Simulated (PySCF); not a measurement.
# Spinor energies of Ra⁴³⁺ (radium, charge +43)

Start: [Kr] 4d9; 4d3/2 filled at m_j = -3/2, -1/2, +1/2, +3/2; 4d5/2 filled at m_j = -3/2, -1/2, +1/2, +3/2, +5/2. Calculated with PySCF 2.14 in an even-tempered Gaussian basis (16 s from 5.5 bohr⁻², ratio 2.8; 14 p from 7.2 bohr⁻², ratio 2.8; 9 d from 7.2 bohr⁻², ratio 2.8; 3 f from 32 bohr⁻², ratio 3): generalised Hartree-Fock with the X2C-1e Hamiltonian and a Gaussian nucleus; one run each with spin-orbit coupling (SO) switched off, then screened by Boettger's factors.

```tsv
spinor shell	electrons	ε, spin-free (eV)	ε, screened SO (eV)	weight of nominal j (screened SO)	rms radius, screened SO (bohr)
1s1/2	2	-106463.8	-106404.5	1.000	0.0163
2s1/2	2	-21307.4	-21288.5	1.000	0.0662
2p1/2	2	-18294.7	-20545.6	1.000	0.0556
2p3/2	4	-18294.7	-17466.6	1.000	0.0647
3s1/2	2	-6783.0	-6776.8	1.000	0.167
3p1/2	2	-5920.3	-6443.9	1.000	0.159
3p3/2	4	-5920.3	-5721.9	1.000	0.177
3d3/2	4	-5110.1	-5198.4	1.000	0.153
3d5/2	6	-5110.1	-5047.2	1.000	0.158
4s1/2	2	-2930.8	-2928.6	1.000	0.346
4p1/2	2	-2612.7	-2778.8	1.000	0.346
4p3/2	4	-2612.7	-2548.4	1.000	0.379
4d3/2	4	-2293.7	-2320.5	0.998	0.363
4d5/2	5	-2293.7	-2274.3	0.998	0.371
```

| quantity | spin-free | screened SO |
| --- | --- | --- |
| E (hartree) | -23782.26146 | -23844.71368 |
| M_J | 5/2 | 5/2 |
| ⟨J²⟩ | 8.750 | 8.750 |
| ⟨L²⟩ | 6.000 | 6.188 |
| ⟨S²⟩ | 0.750 | 0.938 |

Each row is a mean over spinors that exchange with the open shell spreads, by up to 17.742 eV (4p3/2).

Breit and QED terms are absent; they matter most for the inner s and p1/2 levels.

Densities and radii are taken from the X2C orbitals without a picture-change correction, which distorts them close to the nucleus.

Without spin-orbit coupling the j labels of p, d and f shells carry no meaning; the spin-free column gives the mean over the occupied spinors of each nl shell.
